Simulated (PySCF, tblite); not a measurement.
Isomers of C5H8FO (doublet state). Computed values, GFN2-xTB/tblite, gas phase, harmonic and unscaled. Against measured fundamentals such values can be off by several per cent, at times by over 20. One conformer each. Open shells enter through the occupations alone, without spin polarisation, and single modes of such species can be off by tens of per cent.

Electronic energies: B3LYP/pcH-1 single points on the GFN2-xTB geometries (PySCF, gas phase).

| SMILES | electronic energy, lowest = 0 (kcal/mol) |
| --- | --- |
| C[CH]C1(F)COC1 | 31.7 |
| CC[C@](C)(F)[C]=O | 0.0 |
| [CH2]CC1(F)COC1 | 35.7 |
| F[C@H]1C[CH]OCC1 | 7.7 |

Task: How do GFN2-xTB zero-point energies change the relative energies?

Result: 
| SMILES | ZPE (kcal/mol) | of it from modes above 1550 cm⁻¹ | electronic (kcal/mol) | with ZPE, lowest = 0 (kcal/mol) | lowest mode (cm⁻¹) | rings |
| --- | --- | --- | --- | --- | --- | --- |
| CC[C@](C)(F)[C]=O | 74.3 | 37.4 | 0.0 | 0.0 | 64 | 0 |
| F[C@H]1C[CH]OCC1 | 75.8 | 33.8 | 7.7 | 9.2 | 137 | 1 |
| C[CH]C1(F)COC1 | 73.5 | 34.1 | 31.7 | 30.9 | 16 | 1 |
| [CH2]CC1(F)COC1 | 73.4 | 34.4 | 35.7 | 34.8 | 19i | 1 |

The zero-point energies span 2.4 kcal/mol, from `[CH2]CC1(F)COC1` to `F[C@H]1C[CH]OCC1`. Slightly imaginary modes are left out of the zero-point energy: `[CH2]CC1(F)COC1` 18.6i cm⁻¹. The order is unchanged.

Task: And how do the electronic energies of GFN2-xTB itself compare?

Result: `CC[C@](C)(F)[C]=O` 15.8; `F[C@H]1C[CH]OCC1` 0.0; `C[CH]C1(F)COC1` 24.5; `[CH2]CC1(F)COC1` 31.0 kcal/mol, lowest = 0. Against the energies above, taken from the same isomer `CC[C@](C)(F)[C]=O`, the largest difference is 23.5 kcal/mol.

Wall times with 15 atoms in the input: PySCF (4 runs), 50 s to 1.8 min each. They ran on one thread of AMD EPYC or Arm Neoverse V1. The hosts were shared, so the times are rough.
